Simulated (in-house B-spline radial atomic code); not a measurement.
# Ionising the meitnerium ion Mt⁸⁺ with different functionals

Computed with an all-electron radial atomic-structure program (B-spline basis): four-component Dirac-Coulomb Hamiltonian, Fermi nucleus of rms radius 6.01962 fm, spin-restricted, spherical fractional occupations for the functionals, and exact exchange of hybrids averaged over the configuration. The ionisation energy is the difference of two self-consistent energies, [Rn] 5f14 6d1 → [Rn] 5f14, without Breit or QED terms; ε is the level of the shell that loses the electron (mean over j). The electron is taken from both j subshells in proportion to 2j + 1, so the result is a j average, not the step between ground levels.

| method | rung | ΔSCF (eV) | -ε(6d) (eV) |
| --- | --- | --- | --- |
| PBE0 | global hybrid | 107.78 | 102.34 |
| B3LYP | global hybrid | ? | ? |
| HSE06 | range-separated hybrid | 107.75 | 101.89 |
| CAM-B3LYP | range-separated hybrid | ? | ? |

What does CAM-B3LYP give?

ΔSCF 108.04 eV, and -ε(6d) = 104.07 eV.

What does B3LYP give?

ΔSCF 108.02 eV, and -ε(6d) = 102.15 eV.

Among the functionals, which spreads more, the ΔSCF values or the orbital energies?

The orbital energies: ΔSCF values span about 0.29 eV and the orbital energies 2.17 eV; here energy differences depend much less on the functional than eigenvalues do.

How do they compare with the NIST value?

NIST lists 109 eV ± 2.2 (tabulated theory, ground level to ground level). Errors run from -1.25 to -0.96 eV; all lie within about twice that uncertainty, so the table can't rank the methods.

Run times: 4 timed runs behind this took 3.2 to 10 s of wall time each, on one thread (processor not recorded).
